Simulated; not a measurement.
The numbers below are computed, except where a source is named.
All-electron atom: Cn V in [Hg] 5f14 6p(1/2: 2, 3/2: 3) 6d(3/2: 4, 5/2: 5) (not the ground configuration).

Level of theory: Dirac Kohn-Sham, PBE, spin-unpolarised, spherical densities, finite nucleus; Fermi nuclear charge, rms radius 6.07 fm (estimated from 0.836 A^(1/3) + 0.57 fm) (a radial shooting solver on a logarithmic mesh with Libxc functionals).

Energy parts (eV):
part                       energy
total                 -1288462.70
kinetic                1838644.34
electron-nucleus      -3562641.17
Hartree                 454622.34
exchange-correlation    -19088.20

Orbitals (lengths in bohr, moments of r in powers of bohr; <r^-3> diverges for s and p1/2):
orbital  occ.  eigenvalue (eV)  <r^-3>       <r>
1s1/2       2        -191385.6       -  0.009826
2s1/2       2        -38912.86       -   0.04028
2p1/2       2        -37952.59       -   0.03121
2p3/2       4        -27111.82   74110   0.04461
3s1/2       2        -10451.62       -    0.1068
3p1/2       2        -9971.228       -   0.09862
3p3/2       4        -7351.946   20150    0.1225
3d3/2       4        -6587.939    3651    0.1044
3d5/2       6        -6140.265    2428    0.1109
4s1/2       2        -3012.687       -    0.2292
4p1/2       2        -2775.636       -    0.2245
4p3/2       4        -2030.087    5907    0.2681
4d3/2       4        -1658.844    1047    0.2595
4d5/2       6        -1538.390   670.9    0.2710
4f5/2       6        -1051.202   182.5    0.2503
4f7/2       8        -1015.793   165.3    0.2557
5s1/2       2        -812.3137       -    0.4539
5p1/2       2        -706.0881       -    0.4610
5p3/2       4        -493.0838    1680    0.5465
5d3/2       4        -337.6950   268.9    0.5781
5d5/2       6        -307.5163   168.6    0.6036
6s1/2       2        -183.3730       -    0.9274
6p1/2       2        -145.0119       -    0.9878
5f5/2       6        -124.5499   33.89    0.7007
5f7/2       8        -118.2010   30.12    0.7173
6p3/2       3        -100.1576   332.9     1.209
6d3/2       4         -55.3848   36.89     1.499
6d5/2       5         -51.3566   22.21     1.583

The highest occupied level is 6d5/2 at -51.357 eV. Summed over all electrons, <r^2> = 50.48 bohr^2, which gives a Langevin (diamagnetic) susceptibility term of -40 x 10^-6 cm^3/mol. The electron density at the nucleus is 3.498e+07 e/bohr^3.

Cost: the calculation behind this took 0.18 s of wall time on one thread (processor not recorded).
